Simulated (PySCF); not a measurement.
1-chloro-2,2-difluoropropane (C3H5ClF2), SMILES C(Cl)C(F)(F)C. Atoms are numbered in the order given.

```xyz
11

C     -1.7364    -0.1873     0.0351
C     -0.4653     0.6179    -0.0818
F     -0.1245     1.1094     1.1417
F     -0.6835     1.7007    -0.8922
C      0.7415    -0.1004    -0.6749
Cl     1.1804    -1.5492     0.2508
H     -1.5746    -1.0442     0.7015
H     -2.5229     0.4587     0.4498
H     -2.0471    -0.5479    -0.9557
H      1.5921     0.5940    -0.6667
H      0.5205    -0.3962    -1.7086
```
Charge 0, spin multiplicity 1.

The structure is a stationary point at ωB97X-D3(BJ)/def2-SVP. Other conformers were not sampled.

The numbers are results of PBE0/def2-TZVP in PySCF, not measurements.

ESP charges are fitted to the potential on shells at 1.4 to 2.0 van der Waals radii. Atomic charges (e):

| atom | ESP fit | IAO | meta-Löwdin | Löwdin |
|---|---|---|---|---|
| C1 | (withheld) | -0.46 | -0.38 | -0.27 |
| C2 | 0.67 | 0.59 | 0.58 | -0.59 |
| F3 | -0.22 | -0.31 | -0.30 | 0.17 |
| F4 | -0.25 | -0.32 | -0.31 | 0.16 |
| C5 | -0.59 | -0.28 | -0.20 | -0.47 |
| Cl6 | (withheld) | -0.08 | -0.10 | 0.30 |
| H7 | 0.20 | 0.17 | 0.14 | 0.14 |
| H8 | 0.21 | 0.17 | 0.14 | 0.14 |
| H9 | 0.20 | 0.16 | 0.13 | 0.14 |
| H10 | (withheld) | 0.18 | 0.15 | 0.14 |
| H11 | (withheld) | 0.18 | 0.15 | 0.14 |

Problem. Some entries are withheld; supply them. (Estimate from the structure and the level; the computed values follow.)

Solution. 
- C1, ESP fit: -0.68
- Cl6, ESP fit: -0.06
- H10, ESP fit: 0.26
- H11, ESP fit: 0.25

Computed Mayer and Wiberg (Löwdin basis) orders of the bonds:
```
bond    Mayer  Wiberg
------  -----  ------
C1–C2    1.02    1.25
C2–F3    1.09    1.67
C2–F4    1.07    1.64
C2–C5    0.99    1.19
C5–Cl6   1.06    1.63
C1–H7    0.95    0.89
C1–H8    0.96    0.89
C1–H9    0.95    0.89
C5–H10   0.95    0.87
C5–H11   0.95    0.87
```
